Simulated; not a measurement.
`O=[C]([SeH])[InH][OH]` + `N[SiH3]` → `[OH][InH][NH][SiH3]` + `O=C[SeH]`  (ligand exchange at the In–C bond)

Computed with an electronic-structure code on PBE0-D4/def2-TZVP structures; ΔE is electronic, products minus reactants. CCSD(T)/CBS adds triple-zeta CCSD(T) − MP2 to the extrapolated MP2 energy (def2 sets, frozen cores). This one scheme is used for every species. Functionals use def2-TZVPP. HSE06 is defined as in plane-wave codes. Elements past krypton have def2 core potentials. For In, Se outer-core shells are correlated without core-valence functions, which leaves a few kJ/mol of doubt a bond. Scalar relativity is left out up to krypton. One conformer a species, not always the lowest.

`O=[C]([SeH])[InH][OH]`:

```xyz
8

O     1.189    1.153   -0.279
C     0.204    0.778    0.276
Se   -0.738    1.860    1.612
In   -0.651   -1.227   -0.184
O     0.546   -2.022   -1.547
H     0.180    3.009    1.543
H    -1.997   -2.123    0.351
H     1.267   -1.427   -1.771
```

`N[SiH3]`:

Z-matrix (Å, degrees):
```
Si
N 1 1.720
H 1 1.486 2 107.9
H 1 1.494 2 116.0 3 -120.3
H 1 1.486 2 107.9 3 119.4
H 2 1.007 1 119.6 3 -168.6
H 2 1.007 1 119.6 3 49.2
```

`[OH][InH][NH][SiH3]`:

Z-matrix (Å, degrees):
```
Si
N 1 1.716
H 1 1.492 2 113.2
H 1 1.489 2 106.8 3 119.3
H 1 1.492 2 113.1 3 -121.5
In 2 2.027 1 127.6 3 -119.0
H 2 1.010 1 117.1 3 60.9
O 6 1.985 2 111.8 1 179.9
H 6 1.690 2 127.3 1 -0.1
H 8 0.959 6 113.7 2 -0.0
```

`O=C[SeH]`:

Cartesian coordinates in Å:
```
O -0.257 1.746 0.226
C -0.234 0.596 -0.078
Se 0.919 -0.691 0.775
H -0.864 0.154 -0.871
H 0.435 -1.804 -0.052
```

```json
{"level": "PBE-D4", "ΔE (kcal/mol)": "-4.7", "difference from CCSD(T)/CBS": "4.4"}
{"level": "r2SCAN0-D4", "ΔE (kcal/mol)": "-7.5", "difference from CCSD(T)/CBS": "1.6"}
{"level": "HSE06-D4", "ΔE (kcal/mol)": "-6.5", "difference from CCSD(T)/CBS": "2.6"}
{"level": "CAM-B3LYP-D4", "ΔE (kcal/mol)": "-7.8", "difference from CCSD(T)/CBS": "1.3"}
{"level": "r2SCAN0", "ΔE (kcal/mol)": "-7.5", "difference from CCSD(T)/CBS": "1.6"}
{"level": "RPA@PBE/def2-TZVPP", "ΔE (kcal/mol)": "-8.1", "difference from CCSD(T)/CBS": "1.0"}
{"level": "HF/def2-SVP", "ΔE (kcal/mol)": "-11.0", "difference from CCSD(T)/CBS": "-1.9"}
{"level": "CCSD/def2-TZVPP", "ΔE (kcal/mol)": "-9.4", "difference from CCSD(T)/CBS": "-0.3"}
{"level": "CCSD(T)/def2-TZVPP", "ΔE (kcal/mol)": "-8.7", "difference from CCSD(T)/CBS": "0.4"}
{"level": "CCSD/CBS(def2)", "ΔE (kcal/mol)": "-9.8", "difference from CCSD(T)/CBS": "-0.7"}
{"level": "CCSD(T)/CBS", "ΔE (kcal/mol)": "-9.1", "difference from CCSD(T)/CBS": "0"}
```

Largest T1 diagnostic among the species: 0.017.

From BLYP to BHLYP (50 % exact exchange), in def2-TZVPP and without D4, ΔE moves by −3.9 kcal/mol. Leaving LDA and LC-ωPBE aside and taking each functional with its dispersion term where it has one, the values, not all of them listed here, spread over 4.1 kcal/mol, from PBE-QIDH to BLYP-D4.

CCSD(T)/CBS has its own doubt, a few kJ/mol and more with outer-core shells, so smaller differences from it don't rank the levels.

Wall-clock times of runs on species here (5 to 10 atoms): BLYP-D4/def2-TZVPP single point (4 runs), 0.5 to 8.1 s each; LC-wPBE/def2-TZVPP single point (4 runs), 0.7 to 10 s each; CAM-B3LYP-D4/def2-TZVPP single point (4 runs), 0.8 to 15 s each; B3LYP-D4/def2-TZVPP single point (4 runs), 0.85 to 16 s each; PBE0-D4/def2-TZVP relaxation (4 runs), 4 s to 3 min each; PBE0-D4/def2-TZVP vibrational analysis (4 runs), 15 s to 6.2 min each. They ran on 2 to 4 threads of various AMD EPYC, Arm Neoverse and Intel Xeon processors. The hosts were shared, and the program was a development build.
